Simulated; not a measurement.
The numbers below are computed, except where a source is named.
La+, configuration [Xe] 5d2 (the NIST ground configuration). Level of theory: scalar-relativistic Kohn-Sham, PBE, spin-polarised, spherical densities, finite nucleus; open shells are filled with parallel spins first (spin-orbit coupling, left out, can overturn this in heavy ions); Fermi nuclear charge, rms radius 4.855 fm (a radial shooting solver on a logarithmic mesh with Libxc functionals).

Normalised radial functions P(r) = r R(r), r in bohr:

| r | 4f down |
|---|---|
| 0.001365 | 0.0000 |
| 0.001835 | 0.0000 |
| 0.002467 | 0.0000 |
| 0.003317 | 0.0000 |
| 0.00446 | 0.0000 |
| 0.005997 | 0.0000 |
| 0.008062 | 0.0000 |
| 0.01084 | 0.0000 |
| 0.01457 | 0.0000 |
| 0.01959 | 0.0001 |
| 0.02634 | 0.0004 |
| 0.03542 | 0.0013 |
| 0.04762 | 0.0035 |
| 0.06402 | 0.0093 |
| 0.08607 | 0.0232 |
| 0.1157 | 0.0544 |
| 0.1556 | 0.1170 |
| 0.2092 | 0.2283 |
| 0.2812 | 0.3974 |
| 0.3781 | 0.6076 |
| 0.5084 | 0.8062 |
| 0.6835 | 0.9150 |
| 0.9189 | 0.8853 |
| 1.235 | 0.7400 |
| 1.661 | 0.5403 |
| 2.233 | 0.3404 |
| 3.002 | 0.1851 |
| 4.037 | 0.0854 |
| 5.427 | 0.0307 |
| 7.297 | 0.0080 |
| 9.81 | 0.0013 |

4f down (empty): eigenvalue -7.842 eV, 0 radial nodes, <r> = 1.17 bohr, 90 % of the charge inside 2.04 bohr.

The run behind this needed 0.22 s of wall time on one thread (processor not recorded).
